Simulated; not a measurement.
All-electron atom: Rf9+ in [Rn] 5f9. Method: scalar-relativistic Kohn-Sham, SCAN, spin-polarised, spherical densities, finite nucleus; open shells are filled with parallel spins first (spin-orbit coupling, left out, can overturn this in heavy ions); meta-GGA in the generalised Kohn-Sham scheme; Fermi nuclear charge, rms radius 5.95 fm (estimated from 0.836 A^(1/3) + 0.57 fm); computed with a radial shooting solver on a logarithmic mesh with Libxc functionals.

Normalised radial functions P(r) = r R(r), r in bohr:

r	6s up	6s down	5f up
0.0005558	0.0830	0.0818	0.0000
0.000647	0.0907	0.0894	0.0000
0.0007472	0.0984	0.0971	0.0000
0.000863	0.1065	0.1051	0.0000
0.0009966	0.1149	0.1134	0.0000
0.00116	0.1241	0.1224	0.0000
0.00134	0.1328	0.1310	0.0000
0.001547	0.1416	0.1397	0.0000
0.001787	0.1501	0.1480	0.0000
0.002081	0.1585	0.1563	0.0000
0.002403	0.1655	0.1633	0.0000
0.002775	0.1712	0.1689	0.0000
0.00323	0.1753	0.1729	0.0000
0.003731	0.1766	0.1742	0.0000
0.004309	0.1747	0.1723	0.0000
0.004976	0.1688	0.1665	0.0000
0.005793	0.1573	0.1551	0.0001
0.00669	0.1405	0.1386	0.0001
0.007726	0.1172	0.1156	0.0001
0.008923	0.0868	0.0857	0.0002
0.01039	0.0469	0.0463	0.0004
0.012	0.0020	0.0020	0.0007
0.01385	-0.0486	-0.0479	0.0011
0.016	-0.1024	-0.1010	0.0019
0.01863	-0.1586	-0.1565	0.0032
0.02151	-0.2059	-0.2031	0.0052
0.02484	-0.2407	-0.2375	0.0083
0.02892	-0.2556	-0.2521	0.0136
0.0334	-0.2412	-0.2379	0.0214
0.03858	-0.1936	-0.1910	0.0333
0.04455	-0.1114	-0.1099	0.0508
0.05186	0.0075	0.0074	0.0779
0.0599	0.1357	0.1338	0.1143
0.06917	0.2556	0.2521	0.1634
0.07989	0.3379	0.3333	0.2275
0.093	0.3507	0.3459	0.3113
0.1074	0.2716	0.2679	0.4033
0.124	0.1050	0.1035	0.5008
0.1444	-0.1317	-0.1299	0.5971
0.1668	-0.3476	-0.3429	0.6628
0.1926	-0.4773	-0.4709	0.6823
0.2224	-0.4563	-0.4501	0.6346
0.259	-0.2478	-0.2446	0.4951
0.2991	0.0801	0.0788	0.2742
0.3454	0.4291	0.4226	-0.0213
0.3989	0.6613	0.6522	-0.3581
0.4643	0.6593	0.6502	-0.7086
0.5363	0.3903	0.3852	-0.9873
0.6193	-0.0618	-0.0600	-1.1659
0.7153	-0.5626	-0.5575	-1.2244
0.8327	-0.9889	-0.9848	-1.1629
0.9616	-1.1867	-1.1787	-1.0138
1.111	-1.1602	-1.1552	-0.8130
1.293	-0.9488	-0.9537	-0.5869
1.493	-0.6712	-0.6838	-0.3917
1.724	-0.4082	-0.4205	-0.2353
1.991	-0.2121	-0.2182	-0.1258
2.318	-0.0868	-0.0901	-0.0557
2.677	-0.0301	-0.0314	-0.0218
3.092	-0.0083	-0.0087	-0.0070
3.571	-0.0018	-0.0018	-0.0018
4.157	-0.0002	-0.0003	-0.0003
4.801	0.0000	0.0000	-0.0001

6s up: eigenvalue -213.95 eV, 5 radial nodes at r = 0.0121, 0.0514, 0.133, 0.290, 0.608 bohr, <r> = 1.07 bohr, 90 % of the charge inside 1.49 bohr. 6s down: eigenvalue -212.95 eV, 5 radial nodes at r = 0.0121, 0.0514, 0.133, 0.290, 0.609 bohr, <r> = 1.08 bohr, 90 % of the charge inside 1.51 bohr. 5f up: eigenvalue -164.53 eV, 1 radial node at r = 0.342 bohr, <r> = 0.828 bohr, 90 % of the charge inside 1.24 bohr.

Empty levels of this run are not shown, since the potential may be unsettled where no density lies.

Run time: the calculation behind this needed 0.43 s (wall time) on one thread (processor not recorded).
